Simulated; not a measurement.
Reactions of `[Cl][InH][GeH3]`.

Program: an electronic-structure code. Geometries: PBE0-D4/def2-TZVP. ΔE: electronic, gas phase. CBS: MP2 limit from def2 TZ/QZ plus the TZ coupled-cluster correction, frozen cores. This one scheme is used for every species. Elements past krypton have def2 core potentials. For Ge, In, Se outer-core shells are correlated without core-valence functions, which leaves a few kJ/mol of doubt a bond. Scalar relativity is left out up to krypton. Each species was taken in one conformer, which may not be the lowest.

Question: Order these by ΔE at CCSD(T)/CBS, lowest first. (Estimate.)
A. `[Cl][InH][GeH3]` + `[OH][GeH]([OH])[SiH3]` → `[OH][Ge]([OH])([SiH3])[GeH3]` + `[Cl][InH2]`
B. `[Cl][InH][GeH3]` + `C[SeH]` → `C[Se][InH][Cl]` + GeH₄
C. `[Cl][InH][GeH3]` + `OCBCl` → `ClBC[O][GeH3]` + `[Cl][InH2]`
D. `[Cl][InH][GeH3]` + `F[Si](Cl)(Cl)Cl` → `[F][InH][Cl]` + `Cl[Si](Cl)(Cl)[GeH3]`
E. `[Cl][InH][GeH3]` + `OPO` → `[Cl][InH2]` + `O[P](O)[GeH3]`
F. `[Cl][InH][GeH3]` + CH₄ → `[CH3][InH][Cl]` + GeH₄
G. `[Cl][InH][GeH3]` + `FBN[SiH3]` → `[F][In]([Cl])[GeH3]` + `BN[SiH3]`

Answer: B (-59.9 kJ/mol), A (+26.6 kJ/mol), C (+47.2 kJ/mol), E (+57.4 kJ/mol), G (+65.5 kJ/mol), F (+73.9 kJ/mol), D (+117.6 kJ/mol).

Largest T1 diagnostic: 0.015, for `[F][InH][Cl]`.

Wall times of runs on species here: PBE0-D4/def2-TZVP vibrational analysis (17 runs), 1.7 s to 3.2 min each. They ran on 2 to 4 threads of various AMD EPYC, Arm Neoverse and Intel Xeon processors (where recorded). Some shared hosts; development build.
